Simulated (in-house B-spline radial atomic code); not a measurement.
Binding energies in Np54+

NIST's tabulated ground configuration is [Kr] 4d3; each binding energy is the energy of the ion with one electron taken from that subshell, relaxed, less that of the parent. Method: Dirac-Hartree-Fock, average of configuration, Fermi nucleus of rms radius 5.74355 fm. Calculated with an all-electron radial atomic-structure program (B-spline basis). Energies include first-order Breit, QED and recoil terms.

```csv
subshell,X-ray name,binding energy (eV),-ε (eV),relaxation (eV)
1s,K,121620,122456.4,68.5
2p1/2,L2,24550.8,24691.9,33.3
2p3/2,L3,20554.7,20643.8,27.4
3s,M1,8584.3,8616.1,7.1
3p1/2,M2,8219,8250.9,8.1
3p3/2,M3,7258.1,7278.0,6.5
4s,N1,3983.8,3992.9,1.1
4p1/2,N2,3811.2,3819.9,1.2
4p3/2,N3,3497,3502.2,1.0
4d,"N4,5",3219.9,3223.2,1.0
```

Relaxation = -ε minus the binding energy without Breit, QED and recoil terms.

What does it cost to remove both a 3p1/2 and a 4p3/2 electron?

11810 eV, which is 94.27 eV more than the two single binding energies together.

What does it cost to remove two 1s electrons?

245380 eV, which is 2141 eV more than the two single binding energies together.

Cost: 18 timed runs behind this took 0.34 to 0.69 s of wall time each (median 0.36 s), on one thread (processor not recorded).
